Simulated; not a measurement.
All-electron atom: Fm II in [Rn] 5f13 (not the ground configuration). All-electron calculation, scalar-relativistic Kohn-Sham, PBEsol, spin-polarised, spherical densities, finite nucleus; open shells are filled with parallel spins first (spin-orbit coupling, left out, can overturn this in heavy ions); Fermi nuclear charge, rms radius 5.89 fm (estimated from 0.836 A^(1/3) + 0.57 fm). Program: a radial shooting solver on a logarithmic mesh with Libxc functionals.

X-ray form factor f0, the Fourier transform of the density (f0(0) = 99):

sin(theta)/lambda (1/angstrom),f0 (electrons)
0.05,97.935
0.1,94.989
0.15,90.749
0.2,85.854
0.25,80.816
0.3,75.966
0.4,67.387
0.5,60.378
0.6,54.625
0.8,45.718
1,39.148
1.25,32.914
1.5,27.893
2,20.250

The calculation behind this took 0.35 s of wall time on one thread (processor not recorded).
